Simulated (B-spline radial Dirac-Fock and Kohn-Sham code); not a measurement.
## Magnetic form factor of the 5f shell of Md³⁺

System: mendelevium as Md³⁺ in the configuration [Rn] 5f12.

The run's input, task.json:

```json
{"items": [{
  "Z": 101,
  "q": 3,
  "cfg": [[1, 0, 2], [2, 0, 2], [2, 1, 6], [3, 0, 2], [3, 1, 6], [3, 2, 10], [4, 0, 2], [4, 1, 6], [4, 2, 10], [4, 3, 14], [5, 0, 2], [5, 1, 6], [5, 2, 10], [5, 3, 12], [6, 0, 2], [6, 1, 6]],
  "A": 258,
  "rrms": 5.8921,
  "do": ["scatter"],
  "s": [0.0, 0.05, 0.1, 0.15, 0.2, 0.25, 0.3, 0.35, 0.4, 0.45, 0.5, 0.6, 0.7, 0.8, 0.9, 1.0, 1.1, 1.2, 1.4, 1.6, 1.8, 2.0, 2.5, 3.0, 3.5, 4.0, 5.0, 6.0],
  "pz": [0, 0.1, 0.2, 0.3, 0.4, 0.5, 0.6, 0.8, 1.0, 1.2, 1.4, 1.6, 1.8, 2.0, 2.5, 3.0, 4.0, 5.0, 7.0, 10.0, 15.0, 20.0, 30.0, 40.0, 60.0, 100.0],
  "hv_scatter": [1000, 2000, 10000, 17479.3, 20000, 30000, 50000, 500000]
}]}
```

Command: `python xray_run.py task.json out`

Level of theory: configuration-average Dirac-Fock orbitals; an atomic code on a B-spline grid. ⟨j_K⟩ is the integral of the 5f radial density with the spherical Bessel function j_K(4πsr), s = sin θ/λ.

Hund's rules give S = 1, L = 5, J = 6 for 5f12, so g = 1.167, and the dipole approximation is F = ⟨j0⟩ + C₂⟨j2⟩ with C₂ = (2 − g)/g = 0.714.

```csv
s (Å⁻¹),⟨j0⟩,⟨j2⟩,⟨j4⟩,⟨j6⟩,F (dipole)
0,1.0000,0.0000,0.0000,0.0000,1.0000
0.05,0.9771,0.0091,0.0000,0.0000,0.9836
0.1,0.9122,0.0343,0.0006,0.0000,0.9367
0.15,0.8147,0.0704,0.0027,0.0001,0.8649
0.2,0.6974,0.1105,0.0073,0.0004,0.7763
0.25,0.5731,0.1483,0.0150,0.0012,0.6791
0.3,0.4522,0.1794,0.0256,0.0028,0.5804
0.35,0.3421,0.2013,0.0382,0.0054,0.4859
0.4,0.2468,0.2133,0.0519,0.0091,0.3991
0.45,0.1681,0.2159,0.0654,0.0138,0.3223
0.5,0.1057,0.2107,0.0780,0.0193,0.2562
0.6,0.0243,0.1833,0.0975,0.0318,0.1552
0.7,-0.0130,0.1444,0.1077,0.0443,0.0901
0.8,-0.0225,0.1040,0.1087,0.0550,0.0518
0.9,-0.0170,0.0681,0.1023,0.0627,0.0317
1,-0.0055,0.0397,0.0909,0.0670,0.0229
1.1,0.0067,0.0193,0.0768,0.0679,0.0204
1.2,0.0167,0.0061,0.0619,0.0660,0.0210
1.4,0.0272,-0.0042,0.0349,0.0562,0.0242
1.6,0.0269,-0.0024,0.0155,0.0424,0.0252
```

Radial moments of the shell: ⟨r²⟩ = 1.258, ⟨r⁴⟩ = 3.124, ⟨r⁶⟩ = 14.36 in powers of bohr.

Values without a named source are computed, but for edge energies of neutral atoms, which are taken from tables.
